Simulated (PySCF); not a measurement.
# Working out the ionisation energy of Rn

Rn [Rn] (1S) → Rn⁺ [Xe] 4f14 5d10 6s2 6p5 (2P). Calculation: PySCF 2.14, in x2c-TZVPPall (11s7p6d3f, 83 functions); scalar relativity by spin-free X2C-1e. Frozen: [Kr] 4d10 4f14. Energies in hartree (1 hartree = 27.21139 eV):

```tsv
part	Rn (lower)	Rn⁺ (upper)
UHF	-23556.050777	-23555.654893
MP2 opposite-spin	-0.406325	-0.385961
MP2 same-spin	-0.237087	-0.224594
```

Question: What does Hartree-Fock give?

Answer: (-23555.654893) − (-23556.050777) = 0.395884 hartree = 10.773 eV.

Question: What do MP2 and SCS-MP2 (6/5 opposite-spin, 1/3 same-spin) give?

Answer: The opposite-spin parts differ by 0.554 eV and the same-spin parts by 0.340 eV. MP2: 10.773 + (0.554) + (0.340) = 11.667 eV. SCS-MP2: 10.773 + 1.2 × (0.554) + (0.340)/3 = 11.551 eV.

A first-order spin-orbit estimate adds -1.121 eV to MP2 (valence and next inner shell), giving 10.546 eV against 10.748 eV (measured; NIST Atomic Spectra Database, ionization energies).

What remains against the reference includes basis incompleteness, the frozen core and correlation beyond second order.
